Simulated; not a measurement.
Rn II, 85 electrons, occupied as [Hg] 6p5.

Calculated with a radial shooting solver on a logarithmic mesh with Libxc functionals: scalar-relativistic Kohn-Sham, LDA (Slater exchange, VWN5 correlation), spin-polarised, spherical densities, point nucleus; open shells are filled with parallel spins first (spin-orbit coupling, left out, can overturn this in heavy ions); hard spherical wall at 15 bohr.

Energy parts (Ry):
part                        energy
total                  -47087.9316
kinetic                 54028.1210
electron-nucleus      -118145.5310
Hartree                 17843.7487
exchange-correlation     -814.2702

Orbitals (lengths in bohr, moments of r in powers of bohr):
\begin{tabular}{lrrrrr}
orbital & occ. & eigenvalue (Ry) & <r> & <1/r> & <r^4> \\ \hline
1s up & 1 & -7246.001 & 0.01504 & 109.4 & 2.781e-07 \\
1s down & 1 & -7245.999 & 0.01504 & 109.4 & 2.781e-07 \\
2s up & 1 & -1320.127 & 0.06325 & 25.73 & 0.00003934 \\
2s down & 1 & -1320.126 & 0.06325 & 25.73 & 0.00003934 \\
2p up & 3 & -1119.475 & 0.05801 & 22.17 & 0.00003378 \\
2p down & 3 & -1119.474 & 0.05801 & 22.17 & 0.00003378 \\
3s up & 1 & -324.2613 & 0.1632 & 9.518 & 0.001401 \\
3s down & 1 & -324.2602 & 0.1632 & 9.518 & 0.001401 \\
3p up & 3 & -267.5572 & 0.1660 & 8.502 & 0.001601 \\
3p down & 3 & -267.5560 & 0.1660 & 8.502 & 0.001601 \\
3d up & 5 & -213.2683 & 0.1506 & 7.948 & 0.001229 \\
3d down & 5 & -213.2672 & 0.1506 & 7.948 & 0.001229 \\
4s up & 1 & -77.77368 & 0.3568 & 4.126 & 0.02962 \\
4s down & 1 & -77.77191 & 0.3568 & 4.126 & 0.02962 \\
4p up & 3 & -59.21214 & 0.3819 & 3.678 & 0.04026 \\
4p down & 3 & -59.21023 & 0.3819 & 3.678 & 0.04026 \\
4d up & 5 & -38.85354 & 0.3990 & 3.317 & 0.05241 \\
4d down & 5 & -38.85145 & 0.3990 & 3.317 & 0.05240 \\
4f up & 7 & -16.64759 & 0.4072 & 2.951 & 0.07194 \\
4f down & 7 & -16.64535 & 0.4072 & 2.951 & 0.07192 \\
5s up & 1 & -15.53079 & 0.7680 & 1.796 & 0.6185 \\
5s down & 1 & -15.52604 & 0.7680 & 1.796 & 0.6181 \\
5p up & 3 & -10.09228 & 0.8704 & 1.546 & 1.058 \\
5p down & 3 & -10.08689 & 0.8702 & 1.547 & 1.056 \\
5d up & 5 & -4.10403 & 1.077 & 1.222 & 2.804 \\
5d down & 5 & -4.09365 & 1.075 & 1.224 & 2.777 \\
6s up & 1 & -2.30288 & 1.833 & 0.7070 & 20.97 \\
6s down & 1 & -2.26597 & 1.830 & 0.7089 & 20.92 \\
6p up & 3 & -1.20605 & 2.340 & 0.5442 & 59.23 \\
6p down & 2 & -1.16631 & 2.349 & 0.5429 & 60.81 \\
7s up & 0 & -0.42843 & 4.692 & 0.2680 & 894.3 \\
7s down & 0 & -0.41691 & 4.758 & 0.2634 & 946.8 \\
6d up & 0 & -0.30061 & 4.191 & 0.2987 & 711.0 \\
6d down & 0 & -0.28144 & 4.337 & 0.2883 & 822.2 \\
5f up & 0 & -0.03830 & 7.606 & 0.1608 & 6002 \\
5f down & 0 & -0.03441 & 7.856 & 0.1519 & 6473 \\
\end{tabular}

The highest occupied level is 6p down at -15.868 eV. The density falls to 0.001 e/bohr^3 at r = 4.26 bohr. Summed over all electrons, <r^2> = 64.71 bohr^2, which gives a Langevin (diamagnetic) susceptibility term of -51.3 x 10^-6 cm^3/mol.

Run time: the run behind this took 0.44 s (wall time) on one thread (processor not recorded).
